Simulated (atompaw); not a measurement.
**Before and after: PAW (atompaw) potential for astatine**

- Element: At
- Generator: atompaw 4.2.0.5
- Type: PAW
- Functional: PBE
- Relativity: scalar-relativistic
- Frozen core: [Xe] 4f14
- Valence charge: 17
- Reference configuration: 5d10 6s2 6p4.5 (charge +0.5)
- Partial waves: 6s (bound): rc 2.00 bohr; 6s channel at 2.1 Ry: rc 2.00 bohr; 6p (bound): rc 2.70 bohr; 6p channel at -0.4 Ry: rc 2.70 bohr; 5d (bound): rc 2.70 bohr; 5d channel at -0.9 Ry: rc 1.30 bohr
- Local potential: bessel scheme, radius 1.85 bohr
- Core correction: smooth core density matched at 1.70 bohr
- Augmentation charge: besselshape compensation charge, radius 2.65 bohr; PAW radius 2.70 bohr; waves and projectors: custom rrkj vanderbiltortho

All-electron outer shells of the reference configuration (PBE, scalar-relativistic, ld1.x):

| shell | level (eV) | outermost node (bohr) | outermost maximum (bohr) |
| --- | --- | --- | --- |
| 5s | -190.86 | 0.43 | 0.74 |
| 5p | -121.17 | 0.46 | 0.82 |
| 5d | -43.95 | 0.49 | 0.97 |
| 6s | -23.49 | 0.93 | 1.70 |
| 6p | -10.45 | 1.07 | 2.16 |

Change: local potential bessel scheme, radius 1.40 bohr.

Cutoffs: the cutoffs (Ry, on a coarse ladder) from which the occupation-weighted sum of valence levels, in a spherical-Bessel basis at the reference potential, stays within 10 and 1 mRy of its value at 400 Ry; they do not see the model core or the augmentation charge, which bear on the density cutoff.

What does the change do?

The potential gets neither clearly harder nor softer (15 Ry and 25 Ry → 15 Ry and 25 Ry); the range in which the s phases agree narrows (upper end at the end of the scan → 2.2); neither file shows a bound ghost.

| quantity | base | changed |
| --- | --- | --- |
| cutoff, loose | 15 Ry | 15 Ry |
| cutoff, tight | 25 Ry | 25 Ry |
| bound ghosts | none | none |
| s: phases at 2.70 bohr within 0.05 rad from the reference energy up to (Ry; the scan ends near 5) | to the end of the scan | 2.2 |
| p: phases at 2.70 bohr within 0.05 rad from the reference energy up to (Ry; the scan ends near 5) | 2.8 | 2.2 |
| d: phases at 2.70 bohr within 0.05 rad from the reference energy up to (Ry; the scan ends near 5) | 0.7 | 0.6 |
| lowest overlap eigenvalue by channel | s 0.46, p 0.56, d 0.61 | s 0.45, p 0.46, d 0.69 |

 The cutoffs see the waves, projectors and local potential, not the compensation charge or the core.

Time and hardware: of two timed runs behind this, the shorter took 8.1 s of wall time and the longer 8.2 s, on one thread (processor not recorded).
